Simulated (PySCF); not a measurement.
Results of a calculation; reference values are marked as such.
# CH9Ge3

The system: CH9Ge3, a small molecule (built as: C site whose three back bonds go to GeH3, GeH3, GeH3); neutral, doublet. The structure, one conformer, was relaxed in the gas phase by PBE0-D3(BJ)/def2-SVP. No frequency run checks that it is a minimum.

SMILES: [GeH3][C]([GeH3])[GeH3]

```tsv
atom	x (Å)	y (Å)	z (Å)
C1	-0.020	0.018	-0.013
Ge2	-1.932	-0.282	0.040
Ge3	1.134	-1.089	-1.103
Ge4	0.765	1.382	1.117
H5	-2.379	-1.144	-1.155
H6	-2.306	-1.011	1.350
H7	-2.675	1.068	0.016
H8	0.379	-1.582	-2.353
H9	2.384	-0.295	-1.531
H10	1.593	-2.317	-0.289
H11	1.737	0.734	2.125
H12	1.565	2.376	0.251
H13	-0.331	2.142	1.888
```

EPR values by unrestricted B3LYP, IGLO-III on C, def2-TZVP-core on Ge, pcH-1 on H (-core: s and p functions uncontracted, three tight s functions added).

Task: Predict g and the largest hyperfine couplings. Where does the spin sit?

Result: g = 1.9997, 2.0000, 2.0014. The spin sits on C1 (97 %, bonded to 3 Ge) by Mulliken populations.
```
atom  isotope  isotropic (MHz)  dipolar, principal values (MHz)
  C1      13C             88.2              -69.6, -69.5, 139.0
 H10       1H             85.2                  -2.4, -2.2, 4.7
  H6       1H             83.7                  -2.5, -2.2, 4.7
 H11       1H             64.7                  -2.5, -2.2, 4.7
 H12       1H             56.4                  -2.6, -2.2, 4.8
  H7       1H             41.6                  -2.7, -2.2, 4.9
```

Task: How do the isotropic couplings move with BHandHLYP?

Result: C1 88.2 to 110.4 MHz, H10 85.2 to 78.8 MHz, H6 83.7 to 77.2 MHz, H11 64.7 to 59.8 MHz.

Hyperfine couplings lack scalar relativity, which matters from Cu on.

Timing: of two timed runs behind this (inputs of 13 atoms), the shorter took 11 min of wall time and the longer 12 min, on one thread of Arm Neoverse V1. The hosts were shared with other jobs.
